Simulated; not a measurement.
`C[BH][SnH2][Cl]` → `ClB[CH2][SnH3]`  (isomerisation)

Isolated molecules relaxed with PBE0-D4/def2-TZVP; ΔE leaves out vibrations. CBS: MP2 limit from def2 TZ/QZ plus the TZ coupled-cluster correction, frozen cores. Functionals use def2-TZVPP. def2 core potentials past Kr. For Sn outer-core shells are correlated without core-valence functions, which leaves a few kJ/mol of doubt a bond. Each species was taken in one conformer, which may not be the lowest.

```tsv
species	r2SCAN-D4 energy (Eh)
`C[BH][SnH2][Cl]`	-741.12062
`ClB[CH2][SnH3]`	-741.12829
```

Work out ΔE.

ΔE = (-741.12829) − (-741.12062) = -0.00767 Eh = -20.1 kJ/mol. CCSD(T)/CBS gives -19.4 kJ/mol.

Largest T1 diagnostic among the species: 0.012.

The D4 term adds −4.2 kJ/mol with B3LYP and −2.1 kJ/mol with PBE0; it sums over pairs of atoms, weighted by their polarisabilities, and B3LYP, whose exchange is more repulsive, gets the larger term. In def2-TZVPP, CCSD(T) changes the Hartree–Fock value by −26.9 kJ/mol (the triples alone add −4.8 kJ/mol) and MP2 changes it by −31.6 kJ/mol.

B3LYP here is the variant with VWN-RPA as its local correlation; programs differ in this.

Wall-clock times of runs on species here (10 atoms): PBE0-D4/def2-TZVPP single point (2 runs), 1.6 to 2.9 s each; CCSD(T)/def2-TZVPP single point (2 runs), 38 s to 2.5 min each. They ran on 4 threads of Arm Neoverse V1 or Intel Xeon 6975P-C. The hosts were shared, so the times are rough. The program was a development build.
